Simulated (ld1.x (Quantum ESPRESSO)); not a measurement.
# Scattering properties, TM potential for Pa

Pa (Z = 91), norm-conserving Troullier–Martins (Kleinman–Bylander form), made with ld1.x (Quantum ESPRESSO) 7.5 (PW91, fully relativistic). Core [Xe] 4f14, reference 5d10 5f2 6s2 6p6 6d1 7s1.5 7p0 (charge +0.5). Waves: 6p (bound): rc 3.00 bohr; 5d (bound): rc 1.10 bohr; 5f (bound): rc 1.40 bohr; 6s (bound): rc 1.55 bohr. Local part: the s channel. Core correction: none.

Open shells are filled in proportion to 2j + 1 (rel_dist='average').

Occupied shells without a wave of their own: 6d, 7s. They enter only through the test configuration that unscreens the potential.

The phase is arctan(r·u′/u) with u = r·R(r), unwrapped; energies in Ry, scanned from -9 to 5 Ry. A pole is an energy at which the radial function vanishes at the test radius. The pseudo phase is shifted by a multiple of π to meet the all-electron one at the reference energy, and phase errors are pseudo minus all-electron; the curves can meet again beyond the range given. Levels narrower than the energy grid can be missing from the lists of poles.

Question: For each channel, where are the poles, and over which energies does the pseudopotential scatter like the atom?

Answer:

| channel | radius (bohr) | reference energy (Ry) | poles, all-electron | poles, pseudo | unbroken range about the reference energy with phases within 0.05 rad | phase error 1 Ry above the reference energy (rad) |
| --- | --- | --- | --- | --- | --- | --- |
| s | 3.26 | -3.55 | -3.52, 1.67 | -4.54, 0.67 | not even at the reference energy | -0.085 |
| p1/2 | 3.26 | -2.31 | -2.21, 2.63 | -3.23, 1.56 | not even at the reference energy | -0.224 |
| p3/2 | 3.26 | -1.71 | -1.51, 3.41 | -2.49, 1.89 | not even at the reference energy | -0.333 |
| d3/2 | 3.26 | -7.34 | 0.36 | -0.30 | below -2.8 | -0.008 |
| d5/2 | 3.26 | -6.80 | 0.48 | -0.20 | not even at the reference energy | -0.010 |
| f5/2 | 3.26 | -0.40 | -0.31, 3.14 | -1.38, 2.33 | not even at the reference energy | -1.668 |
| f7/2 | 3.26 | -0.35 | -0.24, 3.20 | -1.32, 2.38 | not even at the reference energy | -1.713 |

A Bessel basis up to 400 Ry misses an occupied level by 1.19 Ry, so cutoffs and ghosts were not judged. The potential misses its own reference levels by up to 16.2 eV, so it is not fit for use.

Phases in the f5/2 channel:

```csv
E (Ry),all-electron,pseudo
-9.00,1.470,1.466
-8.52,1.467,1.462
-8.04,1.464,1.459
-7.56,1.460,1.455
-7.08,1.457,1.451
-6.60,1.453,1.446
-6.12,1.448,1.441
-5.64,1.444,1.435
-5.16,1.438,1.428
-4.68,1.431,1.420
-4.20,1.424,1.411
-3.72,1.415,1.399
-3.24,1.404,1.383
-2.76,1.391,1.362
-2.28,1.373,1.330
-1.80,1.349,1.248
-1.32,1.310,-1.678
-0.84,1.217,-1.866
-0.36,-1.424,-2.019
0.12,-1.856,-2.428
0.60,-2.065,-3.743
1.08,-2.697,-4.394
1.56,-4.050,-4.583
2.04,-4.471,-4.674
2.52,-4.615,-4.735
3.00,-4.694,-4.788
3.48,-4.752,-4.846
3.96,-4.808,-4.932
4.44,-4.879,-5.113
4.92,-5.007,-5.836
```

Timing: the calculation behind this took 16 s (wall time) on one thread (processor not recorded).
